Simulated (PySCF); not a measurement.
## Rn: ionisation energy

Rn [Rn] (1S) → Rn⁺ [Xe] 4f14 5d10 6s2 6p5 (2P), as a difference of total energies. Calculation: PySCF 2.14, in aug-cc-pwCVTZ-DK3; the spin-free X2C one-electron Hamiltonian (Gaussian nucleus). Correlated levels: valence: [Xe] 4f14 5d10 frozen. The calculations carry no spin-orbit coupling.

```csv
method,ionisation energy (eV),plus first-order spin-orbit estimate,error of that sum (eV)
UHF,10.747,9.626,-1.122
MP2 (valence),11.533,10.412,-0.336
SCS-MP2 (valence),11.478,10.357,-0.391
CCSD (valence),11.463,10.342,-0.406
CCSD(T) (valence),11.509,10.388,-0.360
```

Reference: 10.748 eV (measured; NIST Atomic Spectra Database, ionization energies).

A first-order spin-orbit estimate (lowest level to lowest level, LS coupling) adds -1.121 eV.

Errors of the correlated levels include the incompleteness of this basis and the frozen core.
